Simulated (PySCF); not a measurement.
# Stretching ZnAt

Set-up: PySCF, scalar-relativistic core potentials, basis sets Zn def2-SVP, At def2-SVP with ECP60. Energies in eV from Zn + At in their ground configurations at the same level. State: ²Σ⁺ (doublet), unpaired electrons σ ↑.

All columns are PBE0. A positive dipole means Zn(−)At(+).

| R (Å) | E (eV) | μ (D) | Mulliken charge on Zn (basis-dependent) | HOMO (eV) | LUMO (eV) | Mayer bond order | ⟨S²⟩ |
| --- | --- | --- | --- | --- | --- | --- | --- |
| 2.257 | -0.696 | -1.41 | 0.20 | -5.55 | -2.73 | 1.16 | 0.75 |
| 2.362 | -1.097 | -1.84 | 0.24 | -5.69 | -2.93 | 1.08 | 0.75 |
| 2.467 | -1.305 | -2.28 | 0.28 | -5.83 | -3.13 | 1.02 | 0.75 |
| 2.545 | -1.373 | -2.60 | 0.30 | -5.93 | -3.28 | 0.97 | 0.75 |
| 2.624 | -1.388 | -2.91 | 0.32 | -6.03 | -3.42 | 0.92 | 0.75 |
| 2.703 | -1.365 | -3.19 | 0.33 | -6.11 | -3.56 | 0.88 | 0.75 |
| 2.808 | -1.292 | -3.53 | 0.35 | -6.22 | -3.73 | 0.82 | 0.76 |
| 2.939 | -1.162 | -3.86 | 0.35 | -6.35 | -3.93 | 0.76 | 0.76 |
| 3.096 | -0.984 | -4.10 | 0.35 | -6.47 | -4.12 | 0.68 | 0.76 |
| 3.306 | -0.753 | -4.18 | 0.32 | -6.45 | -4.33 | 0.58 | 0.76 |

A fit through these points gives, at Re = 2.611 Å, μ = -2.86 D and dμ/dR = -3.79 D/Å; the reduced mass is 49.01 u.

Question: How strong is the fundamental in the double-harmonic approximation, I = 42.26·(dμ/dR)²/μred km/mol?

Answer: I = 42.26·(-3.79)²/49.01 = 12.4 km/mol at PBE0.

Spin–orbit coupling is left out, which matters for elements this heavy, above all for dissociation energies. The state was picked by a PBE0 search and need not be the measured ground state.
